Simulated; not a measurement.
The first iterations of a band of AlCl2H2N + H2 (8 atoms, charge 0, multiplicity 1).

All numbers below come from an electronic-structure code, RKS PBE-D4/6-31G*.

```
movable images  : 5
climbing image  : yes
spring          : 5.0 eV/Å²
optimiser       : quadratic models (default)
start path      : through a guess of the saddle point
force threshold : 0.05 eV/Å
iteration limit : 60
end points      : relaxed
```

Initial state:

```xyz
8
Properties=species:S:1:pos:R:3
Al -0.011 -0.187 0.354
N 0.052 -0.489 2.098
H -0.749 -0.769 2.660
H 0.905 -0.453 2.654
Cl 1.751 0.285 -0.700
Cl -1.828 -0.403 -0.690
H -0.573 2.609 0.349
H -0.513 2.406 1.072
```

Final state:

```xyz
8
Properties=species:S:1:pos:R:3
Al -0.174 0.636 -0.031
N -0.102 0.290 1.997
H -0.803 -0.416 2.258
H 0.825 -0.076 2.257
Cl 1.805 -0.043 -0.539
Cl -1.768 -0.722 -0.532
H -0.471 2.195 -0.168
H -0.278 1.136 2.554
```

| iteration | highest image above the first end (eV) | largest band force component (eV/Å) |
| --- | --- | --- |
| 1 | 2.116 | 3.379 |
| 2 | 0.945 | 2.369 |

Task: Does the band converge within its limit, and where does its top end?

Result: The run converged. It ended after 8 iterations with the highest image 0.612 eV above the first end. A vibrational analysis at the climbing image gives one clearly imaginary mode, 1075i cm⁻¹: a first-order saddle point. The orbitals stay closed-shell, which can raise the energy where a bond breaks towards radicals; this wasn't checked here.

Time of the run: 2.2 min on 1 thread of Arm Neoverse V1, with other jobs on the host, peak memory 0.12 GiB.
